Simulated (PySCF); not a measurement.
Species: C₃H₉NSi.
Z-matrix (Å and degrees, PBE0-D3(BJ)/def2-SVP geometry), rows numbered from 1:
```
C 
C   1  1.3332
C   2  1.4986  1  124.75
N   3  1.4463  2  111.57  1  -124.59
Si  4  1.7303  3  125.04  2  -144.91
H   1  1.0955  2  121.28  3    -0.40
H   1  1.0932  2  121.69  3  -180.00
H   2  1.0971  1  120.14  3  -178.68
H   3  1.1059  2  108.72  1   116.59
H   3  1.1088  2  109.31  1     1.37
H   4  1.0143  3  113.32  2    55.32
H   5  1.5034  4  115.86  3   -72.19
H   5  1.4936  4  107.55  3   167.53
H   5  1.4959  4  108.35  3    47.66
```

Method used: PBE0-D3(BJ)/def2-SVP geometry optimisation, gas phase (PySCF 2.14.0).

Take the most abundant isotopes and a rigid rotor. The values belong to one conformer with, in the numbering `[CH2:1]=[CH:2][CH2:3][NH:4][SiH3:5]`, C1–C2–C3–N4 -125°, C2–C3–N4–Si5 -145°.

(1) Give the principal moments of inertia and the rotational constants in cm⁻¹.

(2) What kind of rotor is it?

(3) What does the inertial defect say?

(4) Give the other two planar moments, Paa and Pbb, and the rms extents of the mass along the axes.

(5) Give the coordinates in the principal-axis frame, origin at the centre of mass.

(6) Where do the levels up to J = 5 lie, in MHz?

(7) Predict some low-J microwave lines.

(8) Estimate the classical rotational partition function at 10 K, 25 K and 298.15 K.

Answers

(1) Ia = 26.00, Ib = 350.98, Ic = 354.04 u·Å²; 505379 MHz·u·Å²/I gives 19437, 1440 and 1427 MHz, that is A = 0.64836, B = 0.04803, C = 0.04761 cm⁻¹.

(2) A near-prolate asymmetric top; Ray's κ = -0.999.

(3) Not planar: Δ = Ic − Ia − Ib = -22.94 u·Å². For a rigid frame Δ = −2 Σ m c², so Σ m c² = 11.47 u·Å² lies off the ab plane: 7.76 from hydrogen and 3.71 from heavier atoms. The atom farthest from that plane is 1.49 Å away.

(4) Paa = Σ m a² = (Ib + Ic − Ia)/2 = 339.51 and Pbb = Σ m b² = (Ia + Ic − Ib)/2 = 14.53 u·Å². With the mass M = 87.05 u, the rms extents √(P/M) along a, b and c are 1.97, 0.41, 0.36 Å.

(5) The sense of each axis is arbitrary; atoms in the order of the calculation.
```json
{"atom": "C1", "mass (u)": "12.000", "a (Å)": "-3.027", "b (Å)": "0.046", "c (Å)": "0.187"}
{"atom": "C2", "mass (u)": "12.000", "a (Å)": "-1.837", "b (Å)": "0.210", "c (Å)": "-0.393"}
{"atom": "C3", "mass (u)": "12.000", "a (Å)": "-0.604", "b (Å)": "-0.567", "c (Å)": "-0.046"}
{"atom": "N4", "mass (u)": "14.003", "a (Å)": "0.492", "b (Å)": "0.307", "c (Å)": "0.310"}
{"atom": "Si5", "mass (u)": "27.977", "a (Å)": "2.158", "b (Å)": "0.009", "c (Å)": "-0.049"}
{"atom": "H6", "mass (u)": "1.008", "a (Å)": "-3.177", "b (Å)": "-0.700", "c (Å)": "0.975"}
{"atom": "H7", "mass (u)": "1.008", "a (Å)": "-3.895", "b (Å)": "0.641", "c (Å)": "-0.106"}
{"atom": "H8", "mass (u)": "1.008", "a (Å)": "-1.704", "b (Å)": "0.972", "c (Å)": "-1.170"}
{"atom": "H9", "mass (u)": "1.008", "a (Å)": "-0.294", "b (Å)": "-1.155", "c (Å)": "-0.930"}
{"atom": "H10", "mass (u)": "1.008", "a (Å)": "-0.846", "b (Å)": "-1.307", "c (Å)": "0.743"}
{"atom": "H11", "mass (u)": "1.008", "a (Å)": "0.266", "b (Å)": "0.949", "c (Å)": "1.062"}
{"atom": "H12", "mass (u)": "1.008", "a (Å)": "2.817", "b (Å)": "-1.081", "c (Å)": "0.751"}
{"atom": "H13", "mass (u)": "1.008", "a (Å)": "2.909", "b (Å)": "1.274", "c (Å)": "0.211"}
{"atom": "H14", "mass (u)": "1.008", "a (Å)": "2.266", "b (Å)": "-0.388", "c (Å)": "-1.487"}
```

(6) Above 0(0,0):
J = 1: 1(0,1) 2867, 1(1,1) 20865, 1(1,0) 20877
J = 2: 2(0,2) 8602, 2(1,2) 26587, 2(1,1) 26624, 2(2,1) 80617, 2(2,0) 80617
J = 3: 3(0,3) 17204, 3(1,3) 35170, 3(1,2) 35245, 3(2,2) 89219, 3(2,1) 89219, 3(3,1) 179237, 3(3,0) 179237
J = 4: 4(0,4) 28674, 4(1,4) 46615, 4(1,3) 46739, 4(2,3) 100688, 4(2,2) 100688, 4(3,2) 190706, 4(3,1) 190706, 4(4,1) 316732, 4(4,0) 316732
J = 5: 5(0,5) 43010, 5(1,5) 60921, 5(1,4) 61107, 5(2,4) 115025, 5(2,3) 115025, 5(3,3) 205043, 5(3,2) 205043, 5(4,2) 331068, 5(4,1) 331068, 5(5,1) 493101, 5(5,0) 493101
Those of J = 1 are B + C, A + C and A + B.

(7) The dipole components are |μa| = 0.78 D, |μb| = 0.12 D, |μc| = 0.51 D. Intensities carry the squares of the components, which stand as 1.00 : 0.02 : 0.43 (a : b : c). Some lines, for components of 0.1 D or more:

```tsv
type	branch	J(Ka,Kc)	MHz	lower level (cm⁻¹)
a	R	4(0,4) ← 3(0,3)	11469	0.574
a	R	5(2,3) ← 4(2,2)	14337	3.359
c	Q	5(1,5) ← 5(0,5)	17910	1.435
c	Q	4(1,4) ← 4(0,4)	17941	0.956
b	Q	2(1,1) ← 2(0,2)	18022	0.287
b	Q	4(1,3) ← 4(0,4)	18066	0.956
b	R	1(1,1) ← 0(0,0)	20865	0.000
c	R	1(1,0) ← 0(0,0)	20877	0.000
b	R	2(1,2) ← 1(0,1)	23720	0.096
b	R	4(1,4) ← 3(0,3)	29411	0.574
c	R	4(1,3) ← 3(0,3)	29535	0.574
b	Q	5(2,3) ← 5(1,4)	53918	2.038
b	Q	4(2,2) ← 4(1,3)	53949	1.559
b	Q	2(2,0) ← 2(1,1)	53992	0.888
b	Q	3(2,2) ← 3(1,3)	54048	1.173
b	R	2(2,1) ← 1(1,0)	59739	0.696
c	R	3(2,1) ← 2(1,1)	62594	0.888
c	R	5(2,3) ← 4(1,3)	68286	1.559
c	R	5(2,4) ← 4(1,4)	68410	1.555
c	Q	5(3,3) ← 5(2,3)	90018	3.837
b	Q	3(3,1) ← 3(2,2)	90018	2.976
b	R	3(3,0) ← 2(2,1)	98620	2.689
c	Q	5(4,2) ← 5(3,2)	126025	6.840
c	R	4(4,0) ← 3(3,0)	137495	5.979
c	R	5(4,2) ← 4(3,2)	140362	6.361
b	R	5(4,1) ← 4(3,2)	140362	6.361
```

(8) Point group C1, symmetry number σ = 1; q = (√π/σ)·√((kT/h)³/(ABC)), k/h = 20836.6 MHz/K: 843 at 10 K, 3330 at 25 K, 137000 at 298.15 K.

Whether it is a minimum is left open (no frequencies). Constants of a rigid frame at the computed geometry: no zero-point averaging, no centrifugal distortion. A rigid rotor knows nothing of inversion at nitrogen or internal rotation, which can split or shift real lines. Quadrupole hyperfine structure (14N) is left out.

Timing: the PBE0-D3(BJ)/def2-SVP geometry optimisation behind this (14 atoms in its input) took 34 s of wall time on one thread of Arm Neoverse V2, with a peak memory of 0.5 GiB. The host was shared with other jobs, which can slow a run.
